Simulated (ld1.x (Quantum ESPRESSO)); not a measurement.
# arsenic: ultrasoft pseudisation with BLYP, scalar-relativistic reference atom.

```
Element                 : arsenic
Generator               : ld1.x (Quantum ESPRESSO) 7.5
Type                    : ultrasoft
Functional              : BLYP
Relativity              : scalar-relativistic
Frozen core             : [Ne]
Valence charge          : 23
Reference configuration : 3s2 3p6 3d10 4s1.5 4p3.5
Partial waves           : 3s (bound): rcut 0.80, rcutus 0.90 bohr; 4s (bound): rcut 0.80, rcutus 0.90 bohr; 3p (bound): rcut 1.00, rcutus 1.05 bohr; 4p (bound): rcut 1.00, rcutus 1.05 bohr; 3d (bound): rcut 1.10, rcutus 1.35 bohr; 3d channel at 2 Ry: rcut 1.10, rcutus 1.35 bohr
Local potential         : all-electron potential smoothed inside 0.70 bohr (lloc = -1)
Core correction         : none
Augmentation charge     : PSQ, inside the norm-conserving radii
```

All-electron outer shells of the reference configuration (BLYP, scalar-relativistic, ld1.x):

| shell | level (eV) | outermost node (bohr) | outermost maximum (bohr) |
| --- | --- | --- | --- |
| 2s | -1487.82 | 0.06 | 0.17 |
| 2p | -1304.96 | – | 0.14 |
| 3s | -190.80 | 0.25 | 0.52 |
| 3p | -134.28 | 0.22 | 0.52 |
| 3d | -41.34 | – | 0.47 |
| 4s | -14.86 | 0.73 | 1.59 |
| 4p | -5.38 | 0.78 | 1.95 |

Results:

* Largest excitation error: -286 meV (all-electron minus pseudo) for 3s2 3p6 3d9 4s2 4p4, out of 7 test configurations
* Lowest eigenvalue of the overlap operator: -0.61 (p channel); it is negative, so in a basis up to 400 Ry S is not positive definite and the file is unfit for use
* Density cutoff estimated by the generator: 569 Ry

The ghost test of this file was not conclusive. Its overlap operator is not positive definite in a basis up to 400 Ry (lowest eigenvalue p -0.61), so the file is unfit for use: the generalised eigenproblem breaks down once the basis is large enough, and its test numbers describe a broken file.

Generation and tests took about 4.1 s on one core of a shared server CPU.
